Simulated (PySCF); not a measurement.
The gradient vanishes at this geometry of O4W (point group D2d).

```xyz
5

O      1.7892    -0.2452    -0.1910
W      0.0157    -0.0120    -0.0204
O     -0.7083    -1.6509     0.1001
O     -0.4989     0.9003     1.4386
O     -0.5130     0.9508    -1.4415
```
Charge 0, spin multiplicity 1.

Problem. A frequency calculation with B3LYP-D3(BJ)/def2-SVP with def2 ECPs, restricted, density fitting (PySCF) follows. What does it show?

Solution. Minimum. Modes (cm⁻¹): 100, 105, 205, 226, 234, 607, 608, 670, 911. Grid noise in these wavenumbers is a few cm⁻¹. Another start of this set ends 26.3 kcal/mol lower at this level (three-dimensional, 5 bonds (2 O with 1 neighbour, 2 O with 2 neighbours, 1 W with 4 neighbours); Cs). The restricted singlet is unstable at the D2d geometry shown above, though not at the Cs one: a broken-symmetry unrestricted one lies 28.9 kcal/mol lower (<S²> = 1.04), a sign of diradical character. Spin–orbit coupling is left out, which matters for heavy atoms. The multiplicity was held at 1; other spin states were not compared, and one may lie lower.
